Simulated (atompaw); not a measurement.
## How hard is this indium (In) PAW (atompaw) potential?

```
Element                 : indium
Generator               : atompaw 4.2.0.5
Type                    : PAW
Functional              : PBE
Relativity              : scalar-relativistic
Frozen core             : [Kr]
Valence charge          : 13
Reference configuration : 4d10 5s1.5 5p1.5
Partial waves           : 5s (bound): rc 2.85 bohr; 5s channel at 1.1 Ry: rc 2.85 bohr; 5p (bound): rc 2.85 bohr; 5p channel at 4.9 Ry: rc 2.85 bohr; 4d (bound): rc 1.90 bohr; 4d channel at 1.25 Ry: rc 2.85 bohr
Local potential         : troulliermartins scheme with l = 3 at 0 Ry, radius 2.15 bohr
Core correction         : smooth core density matched at 2.10 bohr
Augmentation charge     : sinc compensation charge, radius 2.60 bohr; PAW radius 2.85 bohr; waves and projectors: custom polynom2 7 10 vanderbiltortho
```

The pseudo-atom Hamiltonian at the reference potential is diagonalised in spherical Bessel functions j_l(qr) that vanish at 20 bohr, with q² up to the cutoff. All-electron valence levels (Ry): 5s -0.6413, 5p -0.2118, 4d -1.4299.

**Question.** How do the lowest levels (Ry) of each channel move with the cutoff, and are there ghosts?

**Answer.**

| cutoff (Ry) | s #1 | s #2 | p #1 | p #2 | d #1 | d #2 | f #1 | f #2 | Σ f·Δε (mRy) |
| --- | --- | --- | --- | --- | --- | --- | --- | --- | --- |
| 8 | -0.6408 | -0.0325 | -0.2100 | 0.0213 | 0.0399 | 0.1239 | 0.0987 | 0.2175 | 14701.9 |
| 15 | -0.6410 | -0.3656 | -0.2114 | 0.0210 | -1.1603 | 0.0402 | 0.0987 | 0.2175 | 2697.2 |
| 25 | -1.7614 | -0.6412 | -0.2117 | 0.0210 | -1.4293 | 0.0401 | 0.0987 | 0.2174 | 6.3 |
| 40 | -2.0340 | -0.6413 | -0.2118 | 0.0210 | -1.4296 | 0.0401 | 0.0987 | 0.2174 | 3.0 |
| 55 | -2.0375 | -0.6413 | -0.2118 | 0.0210 | -1.4297 | 0.0401 | 0.0987 | 0.2174 | 2.2 |
| 80 | -2.0384 | -0.6413 | -0.2118 | 0.0210 | -1.4298 | 0.0401 | 0.0987 | 0.2174 | 1.7 |
| 110 | -2.0386 | -0.6413 | -0.2118 | 0.0210 | -1.4298 | 0.0401 | 0.0987 | 0.2174 | 1.1 |
| 160 | -2.0386 | -0.6413 | -0.2118 | 0.0210 | -1.4299 | 0.0401 | 0.0987 | 0.2174 | 0.4 |
| 400 | -2.0387 | -0.6413 | -0.2118 | 0.0210 | -1.4299 | 0.0401 | 0.0987 | 0.2174 | 0.0 |

Result: ghost state, extra bound levels that the all-electron valence spectrum of the same l lacks: s at -27.7 eV (a true bound ghost makes a file unfit for plane-wave use); 10 mRy is reached at 25 Ry and 1 mRy at 120 Ry.

The atompaw run behind this took 4.2 s (wall time) on one thread (processor not recorded).
